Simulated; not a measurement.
Rn13+, 73 electrons, occupied as [Xe] 4f14 5d5 (the NIST ground configuration).

Calculated with a radial shooting solver on a logarithmic mesh with Libxc functionals: non-relativistic Kohn-Sham, LDA (Slater exchange, Perdew-Wang correlation), spin-unpolarised, spherical densities, point nucleus; relativity is left out, which matters for an element this heavy.

Energy parts (eV):
total: -593474.95
kinetic: 593307.69
electron-nucleus: -1393851.40
Hartree: 217222.49
exchange-correlation: -10153.73

Orbitals (lengths in bohr, moments of r in powers of bohr; <r^-3> diverges for s and p1/2; r(max) is where P^2 peaks):
| orbital | occ. | eigenvalue (eV) | <r^2> | r(max) | <r> | <r^-3> |
|---|---|---|---|---|---|---|
| 1s | 2 | -87440.97 | 0.0004138 | 0.01168 | 0.01760 | - |
| 2s | 2 | -15107.40 | 0.006390 | 0.06335 | 0.07386 | - |
| 2p | 6 | -14589.49 | 0.004699 | 0.04905 | 0.06232 | 22760 |
| 3s | 2 | -3860.271 | 0.03896 | 0.1721 | 0.1850 | - |
| 3p | 6 | -3610.221 | 0.03566 | 0.1614 | 0.1757 | 5069 |
| 3d | 10 | -3142.021 | 0.02717 | 0.1261 | 0.1527 | 914.7 |
| 4s | 2 | -1077.498 | 0.1799 | 0.3788 | 0.4000 | - |
| 4p | 6 | -965.3138 | 0.1820 | 0.3762 | 0.4009 | 1262 |
| 4d | 10 | -756.8852 | 0.1845 | 0.3651 | 0.4006 | 206.1 |
| 4f | 14 | -471.0814 | 0.1845 | 0.3153 | 0.3962 | 50.11 |
| 5s | 2 | -374.5499 | 0.7652 | 0.7905 | 0.8291 | - |
| 5p | 6 | -332.2446 | 0.8348 | 0.8182 | 0.8646 | 299.1 |
| 5d | 5 | -258.4122 | 1.021 | 0.8865 | 0.9532 | 42.09 |
| 6s | 0 | -182.3994 | 2.606 | 1.523 | 1.534 | - |
| 6p | 0 | -165.5122 | 2.901 | 1.606 | 1.617 | 99.46 |

The highest occupied level is 5d at -258.41 eV. Summed over all electrons, <r^2> = 18.13 bohr^2, which gives a Langevin (diamagnetic) susceptibility term of -14.4 x 10^-6 cm^3/mol. The electron density at the nucleus is 4.573e+05 e/bohr^3. Virial ratio -V/T = 2.00028.

Time and hardware: the calculation behind this needed 0.11 s of wall time on one thread (processor not recorded).
